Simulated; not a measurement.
Values are calculated unless marked as measured or tabulated.
Isoelectronic series with 71 electrons, all held in the configuration [Xe] 4f14 5d1 6s2, which need not be the ground one along the series. Code: a radial shooting solver on a logarithmic mesh with Libxc functionals. Model: scalar-relativistic Kohn-Sham, PBEsol, spin-polarised, spherical densities, finite nucleus; open shells are filled with parallel spins first (spin-orbit coupling, left out, can overturn this in heavy ions); Fermi nuclear charge, rms radius of each element as measured or else 0.836 A^(1/3) + 0.57 fm. Total energies (hartree) and orbital eigenvalues (eV):

| ion | E (hartree) | 5d up | 6s down |
|---|---|---|---|
| Lu | -14557.0163 | -1.9780 | -4.4006 |
| W3+ | -16133.1328 | -36.4643 | -31.0057 |
| Ir6+ | -17809.3779 | -87.4209 | -69.4317 |
| Hg9+ | -19587.9910 | -151.2337 | -117.6391 |
| Bi12+ | -21471.8340 | -226.8104 | -175.0269 |
| Rn15+ | -23463.9318 | -313.6164 | -241.3633 |
| Ac18+ | -25568.8110 | -411.3424 | -316.5993 |
| U21+ | -27789.5690 | -519.8008 | -400.7748 |
| Am24+ | -30132.3254 | -638.8673 | -494.0314 |
| Cf27+ | -32603.0547 | -768.4633 | -596.5712 |
| Md30+ | -35206.7301 | -908.5445 | -708.6285 |
| Rf33+ | -37951.1686 | -1059.083 | -830.5236 |
| Bh36+ | -40845.6367 | -1220.066 | -962.6509 |
| Ds39+ | -43898.1861 | -1391.498 | -1105.425 |
| Lv45+ | -50530.3493 | -1765.740 | -1425.230 |

Time and hardware: 15 timed runs behind this needed 0.22 to 0.29 s of wall time each (median 0.22 s), on one thread (processor not recorded).
